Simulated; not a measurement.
Relaxation of CH6F2Si2 (11 atoms, charge 0, multiplicity 1), to a largest force component of 0.03 eV/Å in at most 50 steps.

All numbers below come from RKS PBE-D4/6-31G* in the program.

```xyz
11
Properties=species:S:1:pos:R:3
Si -0.437 -1.481 -0.663
Si 0.891 1.708 0.017
C -1.187 -1.406 0.868
H 0.150 0.535 0.468
F -0.789 -0.503 -1.901
F 1.034 -2.084 -0.934
H -0.067 2.794 -0.372
H 1.777 2.191 1.127
H 1.740 1.371 -1.172
H -2.195 -0.975 0.932
H -0.917 -2.150 1.631
```

Where does it end, and by what steps?

The run converged. After 12 steps the energy has fallen by 0.247 eV; H10 moved furthest, 0.62 Å.

| step | energy less start (eV) | largest force component (eV/Å) | accepted |
| --- | --- | --- | --- |
| 0 | 0.0000 | 0.950 | yes |
| 1 | -0.1240 | 0.286 | yes |
| 2 | -0.1520 | 0.186 | yes |
| 3 | -0.1732 | 0.277 | yes |
| 4 | -0.1983 | 0.169 | yes |
| 5 | -0.2167 | 0.499 | yes |
| 6 | -0.2278 | 0.266 | yes |
| 7 | -0.2373 | 0.154 | yes |
| 8 | -0.2403 | 0.229 | yes |
| 9 | -0.2434 | 0.064 | yes |
| 10 | -0.2450 | 0.041 | yes |
| 11 | -0.2462 | 0.033 | yes |
| 12 | -0.2466 | 0.023 | yes |

```xyz
11
Properties=species:S:1:pos:R:3
Si -0.420 -1.180 -0.347
Si 1.085 1.835 -0.135
C -1.503 -1.886 0.762
H 0.401 0.601 0.458
F -0.865 -0.281 -1.615
F 1.080 -1.699 -0.626
H 0.014 2.819 -0.477
H 2.007 2.380 0.910
H 1.845 1.430 -1.355
H -2.518 -1.496 0.861
H -1.126 -2.523 1.564
```

Whether the end is a true minimum wasn't checked by a vibrational analysis.

Run time: 20 s on 2 threads of Intel(R) Xeon(R) CPU @ 2.80GHz (Skylake/Cascade Lake) (shared host), peak memory 0.16 GiB.
